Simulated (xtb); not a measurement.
xtb was given this input:
```
$ xtb mol.xyz --gfn 2 --alpb thf --json

# file mol.xyz
6

C     -0.01475717     0.01116275    -1.16276182
C      0.00347482    -0.00262846     0.27379184
N      0.01797420    -0.01359621     1.41624111
H     -0.00999740     1.04135020    -1.51688517
H      0.86504779    -0.50670455    -1.54285244
H     -0.91317570    -0.49067797    -1.52013028
```

Question: What does this run give for the dipole moment, partial charges in atom order, HOMO-LUMO gap, total energy?

Answer: 
The dipole moment comes out as 4.32 D. The partial charges in atom order is C1 -0.13, C2 0.12, N3 -0.28, H4 0.10, H5 0.10, H6 0.10 and the HOMO-LUMO gap comes out as 6.14 eV. The total energy is -8.6964 Eh.
